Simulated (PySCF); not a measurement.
Checking a proposed structure

A compound C₄H₁₁NSi gives the data below (simulated from a calculation) and was assigned the structure `C/C=C(\C)[SiH2]N`.

$^{13}$C{$^{1}$H} NMR (computed): δ 153.5 (CH), 129.8 (CH), 32.5 (CH3), 27.1 (CH3).

$^{1}$H NMR (400 MHz, computed): δ 6.55 (m, 1H), 5.81 (m, 1H), 4.96 (d, 2H), 2.87 (s, 3H), 2.00 (d, 3H), -0.48 (br s, 1H).

Averaged over atoms made equivalent by symmetry, fast rotation or ring inversion, one conformer, isolated molecule, non-relativistic. Shielding tensors at PBE0/pcSseg-1 (GIAO); geometry: GFN2-xTB; PySCF.

Scale: $^{1}$H (σ = 31.72 ppm) and $^{13}$C (σ = 186.93 ppm) against TMS (reference shieldings calculated alike).

Question: Compare with the shifts computed for the proposed structure, pairing carbons in order of shift.

Answer: Structure with atom numbers: `[CH3:1]/[CH:2]=[C:3](\[CH3:4])[SiH2:5][NH2:6]`; H(Xn) means a hydrogen on atom n.

```
atom  computed for proposal  given list  difference
  C2                  149.3       153.5        -4.2
  C3                  140.3       129.8       +10.5
  C1                   18.0        32.5       -14.5
  C4                   15.2        27.1       -11.9
```

The rms difference is 10.9 ppm and the largest -14.5 ppm at C1 (allylic methyl carbon). The carbon types in order of shift don't match either: CH, C, CH3, CH3 for the proposal against CH, CH, CH3, CH3 in the data. The proposal doesn't fit.

Question: Which isomer fits?

Answer: `C/C=C/[SiH2]NC`.

Carbon types of the structure: 2 × CH, 2 × CH3, leaving 3 H on heteroatoms. δC 153.5, 129.8: alkene CH; an sp2 carbon of a C=C bond. δC 27.1: allylic methyl carbon; aliphatic region, no heteroatom directly attached. δH 6.55, 5.81: hydrogen on an alkene CH; a vinylic proton, deshielded by the sp2 carbon and the C=C anisotropy. δH -0.48: hydrogen on a nitrogen bonded to C, Si; exchangeable; this is the value without hydrogen bonding to other molecules.

Other isomers checked: C=CCN(C)[SiH3] (rms 15.2 ppm); C=CN([SiH3])CC (rms 24.3 ppm).

This is the structure that produced the data.

The OH or NH signal is concentration- and solvent-dependent in practice; the value given is the gas-phase one. Shifts are as computed. Against solution values, carbons near 30 ppm lie about +3 ppm off and those near 130 ppm about +5 ppm. Of 1211 compounds with measured shifts, 218 miss one by over three times the rms of a fit or turn the order of signals round; such compounds aren't used in these exercises. Multiplicities follow the n + 1 count of equivalent neighbours, as no J values were calculated; m marks all less simple cases, F and P coupling included.

Cost: 4 timed runs behind this (PBE0/pcSseg-1 NMR shielding; inputs of 17 atoms) needed 15 to 79 s of wall time each, on one thread of various Arm Neoverse and Intel Xeon processors (where recorded). Some hosts were shared with other jobs.
